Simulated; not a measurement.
The numbers below are computed, except where a source is named.
Species: the radium ion Ra2+. Configuration: [Rn].

Code: a radial shooting solver on a logarithmic mesh with Libxc functionals. Model: non-relativistic Kohn-Sham, PBEsol, spin-unpolarised, spherical densities, point nucleus; relativity is left out, which matters for an element this heavy.

Energy parts (hartree):
total: -23092.7069
kinetic: 23087.3710
electron-nucleus: -54789.0674
Hartree: 9008.9653
exchange-correlation: -399.9758

Orbitals (lengths in bohr, moments of r in powers of bohr; <r^-3> diverges for s and p1/2):
| orbital | occ. | eigenvalue (hartree) | <r> | <r^-3> | <r^4> |
|---|---|---|---|---|---|
| 1s | 2 | -3364.339 | 0.01719 | - | 3.926e-07 |
| 2s | 2 | -577.6697 | 0.07209 | - | 0.00006193 |
| 2p | 6 | -557.9768 | 0.06082 | 24470 | 0.00003849 |
| 3s | 2 | -143.0845 | 0.1802 | - | 0.002025 |
| 3p | 6 | -133.5471 | 0.1711 | 5477 | 0.001766 |
| 3d | 10 | -115.7194 | 0.1485 | 990.9 | 0.001140 |
| 4s | 2 | -34.97258 | 0.3882 | - | 0.04088 |
| 4p | 6 | -30.65526 | 0.3887 | 1376 | 0.04259 |
| 4d | 10 | -22.62996 | 0.3875 | 226.2 | 0.04588 |
| 4f | 14 | -11.59266 | 0.3806 | 55.90 | 0.05240 |
| 5s | 2 | -7.56152 | 0.8206 | - | 0.7954 |
| 5p | 6 | -5.96695 | 0.8625 | 304.0 | 1.0000 |
| 5d | 10 | -3.23639 | 0.9847 | 39.68 | 1.860 |
| 6s | 2 | -1.46082 | 1.870 | - | 21.78 |
| 6p | 6 | -1.04108 | 2.113 | 46.07 | 36.82 |

The highest occupied level is 6p at -28.329 eV. Summed over all electrons, <r^2> = 61.40 bohr^2, which gives a Langevin (diamagnetic) susceptibility term of -48.6 x 10^-6 cm^3/mol. The electron density at the nucleus is 4.908e+05 e/bohr^3. For comparison, the ionisation energy in NIST's Atomic Spectra Database is 31 eV (theoretical). In exact Kohn-Sham theory the highest level is minus the ionisation energy, but local and semilocal functionals leave it too shallow, through self-interaction and a potential that decays too fast; potentials with the right tail come closer.

Run time: the run behind this needed 0.12 s (wall time) on one thread (processor not recorded).
